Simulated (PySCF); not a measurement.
These compounds are isomers of formula C3H6Cl2OSi.

A. SMILES Cl[SiH](OC(=C)C)Cl
B. `[Si](C=C)(Cl)(Cl)OC`
C. SMILES C(=C)OC[SiH](Cl)Cl
D. SMILES CC(Cl)(Cl)[SiH2]C=O

Spectrum 1. 1H NMR (400 MHz, computed): δ 6.83 (m, 1H), 5.83 (t, 1H), 4.25 (m, 1H), 4.15 (m, 1H), 3.54 (d, 2H). 13C{1H} NMR (computed): δ 161.7 (CH), 87.6 (CH2), 63.8 (CH2).

Spectrum 2. 1H NMR (400 MHz, computed): δ 5.77 (s, 1H), 4.48 (br s, 1H), 4.24 (br s, 1H), 1.97 (s, 3H). 13C{1H} NMR (computed): δ 163.1 (C), 96.7 (CH2), 24.8 (CH3).

Spectrum 3. 1H NMR (400 MHz, computed): δ 6.47 (m, 1H), 6.14 (m, 1H), 6.11 (m, 1H), 3.93 (s, 3H). 13C{1H} NMR (computed): δ 142.7 (CH2), 142.7 (CH), 53.7 (CH3).

Spectrum 4. 1H NMR (400 MHz, computed): δ 12.25 (t, 1H), 4.54 (d, 2H), 2.41 (s, 3H). 13C{1H} NMR (computed): δ 242.8 (CH), 87.0 (C), 36.7 (CH3).

A single conformation, in vacuum, non-relativistic Hamiltonian, averaged over atoms made equivalent by symmetry, fast rotation or ring inversion. NMR shieldings at PBE0/pcSseg-1/GIAO; geometry: GFN2-xTB; PySCF 2.14.

Referencing at the same level of theory: TMS for 1H (31.72 ppm), 13C (186.93 ppm). Where no couplings were computed, multiplicities follow the n + 1 count of equivalent neighbours, and m marks all less simple cases (inequivalent or close neighbours, rings, F or P nearby). Shifts are as computed. Against solution values, carbons near 30 ppm lie about +3 ppm off and those near 130 ppm about +5 ppm; carbons on Cl a further +6 ppm. Of 1211 compounds with measured shifts, 218 miss one by over three times the rms of a fit or turn the order of signals round; such compounds aren't used in these exercises. Carbons bonded to Cl come out too deshielded.

Which spectrum belongs to which compound?

## Answers

1–C, 2–A, 3–B, 4–D.

- Spectrum 1 (C): 3 13C signals; δC 161.7 is an alkene carbon bearing oxygen; δC 87.6 is a β carbon of an enol-ether or enamine type C=C.
- Spectrum 2 (A): 3 13C signals; δC 163.1 is an alkene carbon bearing oxygen; δC 96.7 is a β carbon of an enol-ether or enamine type C=C.
- Spectrum 3 (B): 3 13C signals; δC 142.7 is a terminal =CH2 carbon; δC 142.7 is an alkene CH.
- Spectrum 4 (D): 3 13C signals; δC 87.0 is a fully substituted sp3 carbon bonded to 2 Cl and Si; δC 36.7 is a methyl carbon.

Time and hardware: 4 timed runs behind this (PBE0/pcSseg-1 NMR shielding; inputs of 13 atoms) took 23 to 42 s of wall time each, on one thread of Arm Neoverse N1 or Arm Neoverse V1. The hosts were shared with other jobs.
